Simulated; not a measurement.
All-electron atom: Tb7+ in [Kr] 4d10 4f5 5s1 5p6 (not the ground configuration).

All-electron calculation, scalar-relativistic Kohn-Sham, PBEsol, spin-polarised, spherical densities, finite nucleus; open shells are filled with parallel spins first (spin-orbit coupling, left out, can overturn this in heavy ions); Fermi nuclear charge, rms radius 5.06 fm. Program: a radial shooting solver on a logarithmic mesh with Libxc functionals.

Energy parts (eV):
part                      energy
total                 -318111.78
kinetic                342346.00
electron-nucleus      -770377.29
Hartree                116653.01
exchange-correlation    -6733.51

Orbitals (lengths in bohr, moments of r in powers of bohr; r(max) is where P^2 peaks; r(90%) holds 90 % of the orbital's charge):
| orbital | occ. | eigenvalue (eV) | r(90%) | <r^4> | <r^2> | r(max) |
|---|---|---|---|---|---|---|
| 1s up | 1 | -51953.85 | 0.0389 | 1.064e-06 | 0.0006320 | 0.01365 |
| 1s down | 1 | -51953.70 | 0.0389 | 1.064e-06 | 0.0006320 | 0.01365 |
| 2s up | 1 | -8718.443 | 0.142 | 0.0001684 | 0.009897 | 0.07753 |
| 2s down | 1 | -8718.279 | 0.142 | 0.0001684 | 0.009897 | 0.07753 |
| 2p up | 3 | -7762.582 | 0.132 | 0.0001263 | 0.007993 | 0.06281 |
| 2p down | 3 | -7762.438 | 0.132 | 0.0001263 | 0.007992 | 0.06281 |
| 3s up | 1 | -2036.244 | 0.351 | 0.006487 | 0.06559 | 0.2200 |
| 3s down | 1 | -2033.600 | 0.351 | 0.006465 | 0.06549 | 0.2199 |
| 3p up | 3 | -1741.420 | 0.357 | 0.006810 | 0.06581 | 0.2160 |
| 3p down | 3 | -1738.788 | 0.356 | 0.006782 | 0.06569 | 0.2159 |
| 3d up | 5 | -1356.383 | 0.338 | 0.005414 | 0.05520 | 0.1766 |
| 3d down | 5 | -1354.335 | 0.337 | 0.005382 | 0.05505 | 0.1764 |
| 4s up | 1 | -504.9783 | 0.770 | 0.1532 | 0.3256 | 0.5032 |
| 4s down | 1 | -499.4282 | 0.770 | 0.1533 | 0.3257 | 0.5032 |
| 4p up | 3 | -406.8652 | 0.822 | 0.1974 | 0.3651 | 0.5246 |
| 4p down | 3 | -401.3843 | 0.823 | 0.1978 | 0.3653 | 0.5245 |
| 4d up | 5 | -271.9836 | 0.908 | 0.2898 | 0.4272 | 0.5416 |
| 4d down | 5 | -266.5463 | 0.909 | 0.2920 | 0.4282 | 0.5416 |
| 5s up | 1 | -149.4004 | 1.68 | 3.470 | 1.572 | 1.110 |
| 5s down | 0 | -145.9205 | 1.70 | 3.628 | 1.606 | 1.119 |
| 4f up | 5 | -123.2382 | 1.13 | 0.7065 | 0.5949 | 0.5259 |
| 5p up | 3 | -120.9699 | 1.87 | 5.274 | 1.927 | 1.218 |
| 5p down | 3 | -118.1113 | 1.89 | 5.565 | 1.978 | 1.231 |
| 4f down | 0 | -117.8639 | 1.15 | 0.7553 | 0.6099 | 0.5272 |

The highest occupied level is 5p down at -118.11 eV. The configuration is held as typed, so some empty levels lie below it. The density falls to 0.001 e/bohr^3 at r = 2.75 bohr. Spin moment in Bohr magnetons: 6. Summed over all electrons, <r^2> = 24.53 bohr^2, which gives a Langevin (diamagnetic) susceptibility term of -19.4 x 10^-6 cm^3/mol.

Run time: the run behind this took 0.26 s of wall time on one thread (processor not recorded).
